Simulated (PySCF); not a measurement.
Computed shifts of a molecule C4H8BN, HF/pcSseg-1 in PySCF, GIAO, gas phase, equivalent atoms averaged, in ppm (number of nuclei): ¹³C: 230.2 (1), 63.0 (1), 18.5 (1), 0.7 (1). ¹⁵N: 516.5 (1). ¹H: 10.73 (1), 3.86 (1), 1.67 (3), 0.77 (3). References: ¹³C against TMS (σ = 192.6 ppm); ¹¹B against BF3 (σ = 102.7 ppm); ¹⁵N against NH3 (σ = 267.3 ppm); ¹H against TMS (σ = 31.99 ppm), references at their B3LYP-D3(BJ)/def2-TZVP geometries, non-relativistic. Geometry: PBE0-D3(BJ)/def2-SVP. The values are those of a single conformer.

Problem. Identify the compound among the candidates.
A) CB1C=CN1C
B) C=CB(N)C=C
C) CB1C=N[C@H]1C
D) CC1=CCB1N

Solution. C, CB1C=N[C@H]1C
